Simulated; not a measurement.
The gradient vanishes at this geometry of GaO4 (point group C2v).

```xyz
5

Ga    -0.1311    -1.3143    -1.3213
O      0.2572     0.7296    -0.9621
O      0.2665     1.3561     0.1562
O     -0.1145     0.1679     1.3759
O     -0.2781    -0.9394     0.7513
```
Charge 0, spin multiplicity 2.

Is this stationary point a minimum or a saddle point for PBE-D3(BJ)/def2-TZVP, unrestricted? Give the evidence from the Hessian.

Minimum. Modes (cm⁻¹): 113, 191, 245, 298, 394, 442, 669, 1123, 1242. The finite-difference Hessian keeps the D3 coordination weights fixed. Another start of this set ends 8.58 kcal/mol lower at this level ([O][Ga]1[O]O[O]1; C2v). At this point <S²> = 0.75.  The multiplicity was held at 2; other spin states were not compared, and one may lie lower.
